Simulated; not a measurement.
Two isomers of C3H10AlN: A = `CN(C)[CH2][AlH2]`, B = `C[CH](C)[AlH][NH2]`.

Calculated with an electronic-structure code (gas phase, PBE0-D4/def2-TZVP geometries, no zero-point term in ΔE). CCSD(T)/CBS is the MP2 limit (def2-TZVPP, def2-QZVPP) plus CCSD(T) − MP2 in def2-TZVPP, frozen cores. DFT in def2-TZVPP. B3LYP here is the variant with VWN-RPA as its local correlation; programs differ in this. One conformer a species, not always the lowest.

Problem. Which isomer does CCSD(T)/CBS put lower? Give the gap. (Estimate.)

Solution. The program gave: B, by 221.3 kJ/mol.

Problem. Give E(B) − E(A) in kJ/mol with MP2/def2-TZVPP, B3LYP-D4, LDA (SPW92), HF/def2-TZVPP, B2PLYP, CCSD(T)/def2-SVP, BLYP-D4. (Estimate.)

Solution. Computed: MP2/def2-TZVPP -224.6, B3LYP-D4 -213.8, LDA (SPW92) -200.9, HF/def2-TZVPP -213.2, B2PLYP -219.5, CCSD(T)/def2-SVP -199.3, BLYP-D4 -210.3. None reverses the order clearly.

Problem. Does the order hold for the free energy at 298.15 K (harmonic terms from PBE0-D4)? (Best estimate.)

Solution. The program gave: Yes: G(B) − G(A) = -215.8 kJ/mol, for one conformer each. Modes under 60 cm⁻¹, often nearly free rotors, make the harmonic entropy too high.

Largest T1 diagnostic: 0.010.

In def2-TZVPP, CCSD(T) changes the Hartree–Fock value by −3.9 kJ/mol (the triples alone add +0.9 kJ/mol) and MP2 changes it by −11.4 kJ/mol. Leaving LDA and LC-ωPBE aside and taking each functional with its dispersion term where it has one, the values, not all of them listed here, spread over 17.8 kJ/mol, from r2SCAN0-D4 to revPBE-D4. LDA lies +9.9 kJ/mol from PBE without D4.

Wall times of runs on species here (15 atoms): revPBE-D4/def2-TZVPP single point (2 runs), 3.3 to 6 s each on 2 to 4 threads, plus one NVIDIA H100 GPU for one of the runs; PBE0-D4/def2-TZVP vibrational analysis (2 runs), 3.3 to 5.3 min each on 2 to 4 threads, plus one NVIDIA H100 GPU for one of the runs. The processor was AMD EPYC 7R13 (where recorded). Some hosts and some GPUs were shared with other jobs. The program was a development build.
